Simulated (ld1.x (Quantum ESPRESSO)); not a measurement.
**astatine TM: all-electron and pseudo phase curves**

At, norm-conserving Troullier–Martins (Kleinman–Bylander form), made with ld1.x (Quantum ESPRESSO) 7.5 (LDA (PZ), scalar-relativistic). Core [Xe] 4f14 5d10, reference 6s1 6p6. Waves: 6p (bound): rc 2.10 bohr; 6s (bound): rc 1.75 bohr. Local part: the s channel. Core correction: Bessel-smoothed model core inside 1.75 bohr.

The phase is arctan(r·u′/u) with u = r·R(r), unwrapped; energies in Ry, scanned from -4 to 5 Ry. A pole is an energy at which the radial function vanishes at the test radius. The pseudo phase is shifted by a multiple of π to meet the all-electron one at the reference energy, and phase errors are pseudo minus all-electron; the curves can meet again beyond the range given. Levels narrower than the energy grid can be missing from the lists of poles.

Problem. For each channel, where are the poles, and over which energies does the pseudopotential scatter like the atom?

Solution.

| channel | radius (bohr) | reference energy (Ry) | poles, all-electron | poles, pseudo | unbroken range about the reference energy with phases within 0.05 rad | phase error 1 Ry above the reference energy (rad) |
| --- | --- | --- | --- | --- | --- | --- |
| s | 2.31 | -1.52 | 0.09 | 0.06 | below 2.9 | -0.002 |
| p | 2.31 | -0.55 | 2.35 | 2.16 | below 4.0 | -0.006 |

Phases in the s channel:

```csv
E (Ry),all-electron,pseudo
-4.00,1.241,1.239
-3.76,1.213,1.211
-3.52,1.178,1.176
-3.28,1.132,1.129
-3.04,1.068,1.065
-2.80,0.973,0.970
-2.56,0.823,0.819
-2.32,0.563,0.558
-2.08,0.108,0.104
-1.84,-0.476,-0.478
-1.60,-0.909,-0.909
-1.36,-1.155,-1.155
-1.12,-1.299,-1.300
-0.88,-1.391,-1.392
-0.64,-1.455,-1.457
-0.40,-1.502,-1.505
-0.16,-1.539,-1.542
0.08,-1.570,-1.573
0.32,-1.595,-1.600
0.56,-1.618,-1.624
0.80,-1.639,-1.646
1.04,-1.658,-1.666
1.28,-1.677,-1.687
1.52,-1.695,-1.707
1.76,-1.713,-1.729
2.00,-1.732,-1.752
2.24,-1.752,-1.777
2.48,-1.774,-1.806
2.72,-1.799,-1.840
2.96,-1.826,-1.882
3.20,-1.858,-1.934
3.44,-1.897,-2.004
3.68,-1.944,-2.102
3.92,-2.004,-2.248
4.16,-2.083,-2.480
4.40,-2.192,-2.848
4.64,-2.348,-3.332
4.88,-2.577,-3.762
```

Cost: the calculation behind this took 2.1 s (wall time) on one thread (processor not recorded).
